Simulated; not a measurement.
Reaction (isomerisation): `C1[CH2][GeH2][CH2]1` → `C[CH]1[CH2][GeH2]1`

Gas-phase electronic energies from the program, PBE0-D4/def2-TZVP geometries. CCSD(T)/CBS adds triple-zeta CCSD(T) − MP2 to the extrapolated MP2 energy (def2 sets, frozen cores). Functionals use def2-TZVPP. For Ge outer-core shells are correlated without core-valence functions, which leaves a few kJ/mol of doubt a bond. Scalar relativity is left out up to krypton.

```json
{"level": "r2SCAN-D4", "ΔE (kJ/mol)": "50.9", "difference from CCSD(T)/CBS": "-2.8"}
{"level": "PBE0-D4", "ΔE (kJ/mol)": "57.1", "difference from CCSD(T)/CBS": "3.4"}
{"level": "ωB97X-V", "ΔE (kJ/mol)": "61.3", "difference from CCSD(T)/CBS": "7.6"}
{"level": "PBE", "ΔE (kJ/mol)": "50.6", "difference from CCSD(T)/CBS": "-3.1"}
{"level": "r2SCAN", "ΔE (kJ/mol)": "50.8", "difference from CCSD(T)/CBS": "-2.9"}
{"level": "HF/def2-TZVPP", "ΔE (kJ/mol)": "67.5", "difference from CCSD(T)/CBS": "13.8"}
{"level": "MP2/def2-TZVPP", "ΔE (kJ/mol)": "55.7", "difference from CCSD(T)/CBS": "2.0"}
{"level": "SCS-MP2/def2-QZVPP", "ΔE (kJ/mol)": "56.5", "difference from CCSD(T)/CBS": "2.8"}
{"level": "MP2/CBS(def2)", "ΔE (kJ/mol)": "51.4", "difference from CCSD(T)/CBS": "-2.3"}
{"level": "CCSD/CBS(def2)", "ΔE (kJ/mol)": "56.1", "difference from CCSD(T)/CBS": "2.4"}
{"level": "CCSD(T)/CBS", "ΔE (kJ/mol)": "53.7", "difference from CCSD(T)/CBS": "0"}
```

Largest T1 diagnostic among the species: 0.010.

In def2-TZVPP, CCSD(T) changes the Hartree–Fock value by −9.5 kJ/mol (the triples alone add −2.4 kJ/mol) and MP2 changes it by −11.9 kJ/mol. From PBE to PBE0 (25 % exact exchange), in def2-TZVPP and without D4, ΔE moves by +5.8 kJ/mol.

CCSD(T)/CBS has its own doubt, a few kJ/mol and more with outer-core shells, so smaller differences from it don't rank the levels.

Wall times of runs on species here (12 atoms): PBE0-D4/def2-TZVPP single point (2 runs), 3.5 to 3.6 s each; r2SCAN-D4/def2-TZVPP single point (2 runs), 6 to 6.5 s each; wB97X-V/def2-TZVPP single point (2 runs), 8.5 to 9 s each; PBE0-D4/def2-TZVP relaxation (2 runs), 21 to 29 s each; MP2/def2-QZVPP single point (2 runs), 32 s each; CCSD(T)/def2-TZVPP single point (2 runs), 3.6 to 3.8 min each. They ran on 4 threads of Arm Neoverse V1. The hosts were shared, and the program was a development build.
